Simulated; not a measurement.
Consider the formal hydrolysis of the Si–Sb bond: `C[SiH](O)[SbH2]` + H₂O → `C[SiH](O)O` + `[SbH3]`.

Computed with an electronic-structure code on PBE0-D4/def2-TZVP structures; ΔE is electronic, products minus reactants. CBS: MP2 limit from def2 TZ/QZ plus the TZ coupled-cluster correction, frozen cores. This one scheme is used for every species. DFT in def2-TZVPP. B3LYP here is the variant with VWN-RPA as its local correlation; programs differ in this. def2 core potentials past Kr. For Sb outer-core shells are correlated without core-valence functions, which leaves a few kJ/mol of doubt a bond. One conformer a species, not always the lowest.

CCSD(T)/CBS gives -0.85 eV.

(1) Another level gave -0.90 eV. Which?
A. ωB97M-V/def2-TZVPP
B. B3LYP/def2-TZVPP
C. MP2/def2-TZVPP
D. PBE0-D4/def2-TZVPP

Largest T1 diagnostic among the species: 0.014.

Results:

(1) C. MP2/def2-TZVPP -0.90, ωB97M-V -0.97, B3LYP -1.01, PBE0-D4 -0.80 eV.

From PBE to PBE0 (25 % exact exchange), in def2-TZVPP and without D4, ΔE moves by −0.04 eV. In def2-TZVPP, CCSD(T) changes the Hartree–Fock value by +0.23 eV (the triples alone add +0.04 eV) and MP2 changes it by +0.28 eV.

CCSD(T)/CBS has its own doubt, a few kJ/mol and more with outer-core shells, so smaller differences from it don't rank the levels.

Wall times of runs on species here (3 to 11 atoms): PBE0-D4/def2-TZVPP single point (4 runs), 0.2 to 3.5 s each; CCSD(T)/def2-TZVPP single point (4 runs), 0.3 s to 4.1 min each. They ran on 2 to 4 threads of Arm Neoverse V1 (where recorded). Some hosts were shared, and the program was a development build.
